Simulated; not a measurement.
Results of a calculation; reference values are marked as such.
Species: Pd3+. Configuration: [Kr] 4d7. Code: a radial shooting solver on a logarithmic mesh with Libxc functionals. Model: scalar-relativistic Kohn-Sham, BP86, spin-polarised, spherical densities, finite nucleus; open shells are filled with parallel spins first (spin-orbit coupling, left out, can overturn this in heavy ions); Fermi nuclear charge, rms radius 4.5318 fm.

Normalised radial functions P(r) = r R(r), r in bohr:

```
   r/bohr * 5s up (the largest magnitude, 0.771, reaches the edge; | marks zero)
 0.001261                             |*
 0.001444                             |*
 0.001668                             |*
 0.001911                             |*
 0.002207                             |*
 0.002528                             |*
  0.00292                             | *
 0.003345                             | *
 0.003864                             | *
 0.004462                             | *
 0.005112                             | *
 0.005904                             |  *
 0.006764                             |  *
 0.007812                             |  *
  0.00895                             |  *
  0.01034                             |  *
  0.01184                             |   *
  0.01368                             |   *
  0.01579                             |   *
  0.01809                             |   *
   0.0209                             |  *
  0.02394                             |  *
  0.02765                             | *
  0.03168                             | *
  0.03658                             |*
  0.04191                             *
  0.04841                           * |
   0.0559                          *  |
  0.06405                         *   |
  0.07397                        *    |
  0.08474                       *     |
  0.09787                       *     |
   0.1121                        *    |
   0.1295                         *   |
   0.1484                            *|
   0.1713                             |*
   0.1979                             |    *
   0.2267                             |      *
   0.2618                             |        *
   0.2999                             |        *
   0.3464                             |      *
   0.3969                             |  *
   0.4583                           * |
   0.5251                      *      |
   0.6064                 *           |
   0.7004               *             |
   0.8024                *            |
   0.9267                    *        |
    1.062                          *  |
    1.226                             |     *
    1.405                             |             *
    1.622                             |                    *
    1.859                             |                        *
    2.147                             |                          *
    2.479                             |                        *
     2.84                             |                    *
     3.28                             |               *
    3.758                             |          *
     4.34                             |     *
    4.972                             |  *
    5.742                             |*
    6.579                             |*
    7.598                             *
```

5s up (empty): eigenvalue -30.982 eV, 4 radial nodes at r = 0.0400, 0.160, 0.437, 1.12 bohr, <r> = 2.35 bohr, 90 % of the charge inside 3.37 bohr.

The calculation behind this needed 0.22 s (wall time) on one thread (processor not recorded).
